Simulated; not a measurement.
A set of 12 reactions (ligand exchange), with CCSD(T)/CBS values in kJ/mol:

```tsv
reaction	ΔE
`O[SiH](O)F` + `[NH2][GeH3]` → `O[SiH](F)[NH][GeH3]` + H₂O	31.0
`C=C[SiH2][SiH2]S` + `O[SiH](F)F` → `C=C[SiH2]O[SiH](F)F` + `[SiH3]S`	-107.5
`CO[SiH](Cl)OC` + CH₃NH₂ → `CN[SiH](Cl)OC` + CH₃OH	39.8
`[AlH2][SiH2][SiH3]` + `C/C=C/S` → `C/C=C\[S][AlH2]` + `[SiH3][SiH3]`	-105.5
`[AlH2][SiH2][SiH3]` + `N=CS` → `[AlH2]/[N]=C\S` + `[SiH3][SiH3]`	-79.5
`[CH3][SnH2][SiH2]S` + NH₃ → `N[SiH2]S` + `[CH3][SnH3]`	-20.5
`N[SiH](O)Cl` + `C=N` → `C=N[SiH](N)Cl` + H₂O	58.3
`C[SiH2]Br` + HCl → `Cl[SiH2]Br` + CH₄	-93.6
`O[SiH](F)[SiH2]Cl` + `C=N` → `C=N[SiH2]Cl` + `O[SiH2]F`	-64.6
`CS[SiH3]` + `OC(O)=[Se]` → `OC(=[Se])O[SiH3]` + CH₃SH	-29.6
`[AlH2][SiH2][SiH2][SiH3]` + CH₃SH → `CS[SiH3]` + `[AlH2][SiH2][SiH3]`	-36.6
`[SiH3]N[SiH2][SiH2]Cl` + HBr → `[SiH3]N[SiH2]Br` + `[SiH3]Cl`	-113.7
```

Isolated molecules relaxed with PBE0-D4/def2-TZVP; ΔE leaves out vibrations. CCSD(T)/CBS is the MP2 limit (def2-TZVPP, def2-QZVPP) plus CCSD(T) − MP2 in def2-TZVPP, frozen cores. This one scheme is used for every species. Double bonds are as drawn, so ΔE can hold a change between cis and trans. Functionals use def2-TZVPP. B3LYP here is the variant with VWN-RPA as its local correlation; programs differ in this. Elements past krypton have def2 core potentials. For Br, Ge, Se, Sn outer-core shells are correlated without core-valence functions, which leaves a few kJ/mol of doubt a bond. Scalar relativity is left out up to krypton. One conformer a species, not always the lowest. Close contacts that the SMILES don't draw, and that count in the energies: H···Al 2.01 Å in `[AlH2][SiH2][SiH2][SiH3]`.

Q: Give the mean, mean absolute and largest difference (level minus CCSD(T)/CBS, kJ/mol) for: PBE-D4, r2SCAN-D4, ωB97X-V, B2PLYP, PBE, PBE0, B3LYP, SCS-MP2/def2-TZVPP, CCSD/def2-TZVPP, CCSD(T)/def2-TZVPP, HF/def2-QZVPP, MP2/def2-QZVPP, SCS-MP2/def2-QZVPP, HF/CBS(def2). (An estimate is asked.)

A: Computed: 
```
             level  mean  mean absolute  largest
            PBE-D4   9.9           11.4     27.5
         r2SCAN-D4   2.3            4.2      8.4
           ωB97X-V   1.2            2.6     -8.4
            B2PLYP  -2.2            6.0    -10.8
               PBE   9.7           10.3     25.8
              PBE0   6.6            7.1     16.2
             B3LYP   0.0            6.9     17.1
SCS-MP2/def2-TZVPP  -5.1            6.6    -11.3
   CCSD/def2-TZVPP  -0.1            3.7     -8.7
CCSD(T)/def2-TZVPP   0.8            2.2     -5.6
     HF/def2-QZVPP  -9.7           17.9    -38.2
    MP2/def2-QZVPP  -5.4            5.4    -13.7
SCS-MP2/def2-QZVPP  -5.7            6.7    -12.1
      HF/CBS(def2)  -9.8           18.0    -38.7
```

The largest T1 diagnostic in the set is 0.016, for `OC(=[Se])O[SiH3]` (customary mark 0.02).

CCSD(T)/CBS is a level of theory with its own doubt, and the functionals carry their triple-zeta basis error, so these figures describe this set and don't rank the functionals.

Wall-clock times of runs on species here (2 to 14 atoms): PBE-D4/def2-TZVPP single point (41 runs), 0.25 to 23 s each on 2 to 4 threads, plus one NVIDIA H100 GPU for 3 of the runs; r2SCAN-D4/def2-TZVPP single point (41 runs), 0.45 to 20 s each on 2 to 4 threads, plus one NVIDIA H100 GPU for 3 of the runs; wB97X-V/def2-TZVPP single point (41 runs), 0.5 to 20 s each on 2 to 4 threads, plus one NVIDIA H100 GPU for 3 of the runs; MP2/def2-QZVPP single point (30 runs), 4.7 to 62 s each on 2 to 4 threads, plus one NVIDIA H100 GPU for 4 of the runs; CCSD(T)/def2-TZVPP single point (41 runs), 0.25 s to 10 min each on 2 to 4 threads, plus one NVIDIA H100 GPU for 5 of the runs; PBE0-D4/def2-TZVP vibrational analysis (33 runs), 0.8 s to 4 min each on 2 to 4 threads, plus one NVIDIA H100 GPU for one of the runs. They ran on various AMD EPYC, Arm Neoverse and Intel Xeon processors (where recorded). Some hosts and some GPUs were shared, so the times are rough. The program was a development build.
